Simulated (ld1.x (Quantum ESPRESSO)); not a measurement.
**Rb (Z = 37) PAW: all-electron and pseudo phase curves**

rubidium (Rb), PAW, made with ld1.x (Quantum ESPRESSO) 7.5 (PBE, fully relativistic). Core [Ar] 3d10, reference 4s2 4p6 4d0 5s0 5p1. Waves: 4s (bound): rcut 1.90, rcutus 2.05 bohr; 5s (bound, empty): rcut 1.90, rcutus 2.05 bohr; 4p (bound): rcut 2.70, rcutus 2.85 bohr; 5p (bound): rcut 2.70, rcutus 2.85 bohr; 4d (bound, empty): rcut 4.00, rcutus 4.55 bohr; 4d channel at 1.55 Ry: rcut 4.00, rcutus 4.55 bohr. Local part: all-electron potential smoothed inside 1.55 bohr (lloc = -1). Core correction: a·sin(br)/r model core, default radius (ld1.x builds one for every PAW set, though the input has nlcc=.false.). Augmentation charge: PSQ, inside the norm-conserving radii.

Open shells are filled in proportion to 2j + 1 (rel_dist='average').

The phase is arctan(r·u′/u) with u = r·R(r), unwrapped; energies in Ry, scanned from -4 to 5 Ry. A pole is an energy at which the radial function vanishes at the test radius. The pseudo phase is shifted by a multiple of π to meet the all-electron one at the reference energy, and phase errors are pseudo minus all-electron; the curves can meet again beyond the range given. Levels narrower than the energy grid can be missing from the lists of poles.

For each channel, where are the poles, and over which energies does the pseudopotential scatter like the atom?

| channel | radius (bohr) | reference energy (Ry) | poles, all-electron | poles, pseudo | unbroken range about the reference energy with phases within 0.05 rad | phase error 1 Ry above the reference energy (rad) |
| --- | --- | --- | --- | --- | --- | --- |
| s | 4.93 | -0.21 | 0.23, 2.51 | 0.23, 2.44, 4.49 | below 1.2 | -0.002 |
| p1/2 | 4.93 | -0.10 | -1.31, 0.66, 3.06 | -1.31, 0.63, 2.43 | -2.3 to 1.1 | -0.024 |
| p3/2 | 4.93 | -0.10 | -1.24, 0.69, 3.11 | -1.24, 0.66, 2.50 | below 1.1 | -0.018 |
| d3/2 | 4.93 | -0.05 | 0.18, 1.65, 4.21 | 0.18, 1.65, 3.81 | below 0.6 | -0.023 |
| d5/2 | 4.93 | -0.05 | 0.19, 1.66, 4.22 | 0.19, 1.66, 3.81 | below 0.6 | -0.024 |

The ghost test of this file was not conclusive.

Phases in the s channel:

```
E (Ry)  all-electron  pseudo
 -4.00         1.465   1.465
 -3.76         1.462   1.462
 -3.52         1.458   1.458
 -3.28         1.453   1.453
 -3.04         1.448   1.448
 -2.80         1.442   1.442
 -2.56         1.435   1.435
 -2.32         1.429   1.429
 -2.08         1.419   1.419
 -1.84         1.407   1.407
 -1.60         1.392   1.392
 -1.36         1.372   1.372
 -1.12         1.343   1.343
 -0.88         1.296   1.296
 -0.64         1.202   1.202
 -0.40         0.894   0.894
 -0.16        -0.851  -0.851
  0.08        -1.465  -1.465
  0.32        -1.616  -1.616
  0.56        -1.715  -1.715
  0.80        -1.839  -1.841
  1.04        -2.145  -2.158
  1.28        -3.533  -3.593
  1.52        -4.356  -4.372
  1.76        -4.542  -4.551
  2.00        -4.623  -4.631
  2.24        -4.672  -4.680
  2.48        -4.708  -4.718
  2.72        -4.739  -4.753
  2.96        -4.771  -4.795
  3.20        -4.809  -4.858
  3.44        -4.864  -5.016
  3.68        -4.968  -6.433
  3.92        -5.304  -7.622
  4.16        -6.942  -7.768
  4.40        -7.550  -7.834
  4.64        -7.689  -7.887
  4.88        -7.750  -7.957
```

Cost: the run behind this needed 2.5 s (wall time) on one thread (processor not recorded).
